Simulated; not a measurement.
**Ligand exchange: Sn(CH3)(SH) + C3H8S2 → Sn(SH)2 + C4H10S**

Gas-phase species: Sn(CH3)(SH), singlet; C3H8S2 (1,3-propanedithiol) `SCCCS`, singlet; Sn(SH)2, singlet; C4H10S (1-butanethiol) `CCCCS`, singlet. The partners trade CH3 for SH: Sn–CH3 and C–SH bonds give way to Sn–SH and C–CH3.

Shapes, held fixed at every level: PBE0-D4/def2-TZVP. Flexible molecules stand in one conformer, not always the lowest. Programs: an electronic-structure code. Electronic energies: no zero-point or thermal term.

| level | kind | ΔE (kJ/mol) | less CCSD(T)/def2-TZVPP |
| --- | --- | --- | --- |
| r2SCAN-D4/def2-TZVPP | meta-GGA | -142.1 | -10.5 |
| B3LYP-D4/def2-TZVPP | global hybrid | -139.6 | -8.0 |
| wB97M-V/def2-TZVPP | range-separated hybrid | -133.2 | -1.6 |
| wB97X-V/def2-TZVPP | range-separated hybrid | -133.6 | -2.0 |
| MP2/def2-TZVPP | perturbation theory | -134.0 | -2.4 |
| CCSD/def2-TZVPP | coupled cluster or CI | -132.5 | -0.9 |
| CCSD(T)/def2-TZVPP | coupled cluster or CI | -131.6 | 0.0 |

The highest level, CCSD(T)/def2-TZVPP, gives ΔE = -131.6 kJ/mol; the levels span -142.1 to -131.6. The column of differences is taken from that level and isn't an error. No measured value is set beside it here. For atoms past krypton def2 sets carry core potentials with scalar relativity. Outer-core shells of Sn are correlated, in sets that cover them unevenly.

Timing: 23 timed runs behind this (inputs of 5 to 15 atoms) took 2.3 s to 18 min of wall time each (median 7 s), on 2 to 4 threads of various AMD EPYC, Arm Neoverse and Intel Xeon processors (where recorded), plus one NVIDIA H100 GPU for one of the runs. Some hosts and some GPUs were shared with other jobs. The program was a development build.
